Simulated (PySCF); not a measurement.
# Correlation energy of Md⁸²⁺ (mendelevium, charge +82)

Starting occupation: [Ar] 3d1, 3d3/2 with m_j = +3/2. Calculation: PySCF 2.14, in an uncontracted even-tempered set (14 s from 35 bohr⁻², ratio 2.8; 13 p from 45 bohr⁻², ratio 2.8; 8 d from 45 bohr⁻², ratio 2.8; 3 f from 140 bohr⁻², ratio 3); X2C-1e with screened-nucleus spin-orbit coupling, Gaussian nucleus. Frozen: [Ne]; 9 electrons correlated; the 68 highest virtual spinors left out.

MP2 pair energies summed by pair of shells (mhartree):

| pair | energy | share (%) |
| --- | --- | --- |
| 3p3/2-3p3/2 | -203.72 | 42.4 |
| 3p1/2-3p3/2 | -116.10 | 24.2 |
| 3p3/2-3s1/2 | -37.51 | 7.8 |
| 3d3/2-3p3/2 | -35.70 | 7.4 |
| 3p1/2-3p1/2 | -24.37 | 5.1 |
| 3p1/2-3s1/2 | -20.27 | 4.2 |
| 3d3/2-3p1/2 | -19.73 | 4.1 |
| 3s1/2-3s1/2 | -13.82 | 2.9 |
| 3d3/2-3s1/2 | -9.30 | 1.9 |

Total MP2 correlation energy: -480.54 mhartree.

At this charge the one-electron X2C treatment keeps the bare 1/r₁₂, with no two-electron picture change or Breit term. The effect here is smaller than on the frozen 1s shell.
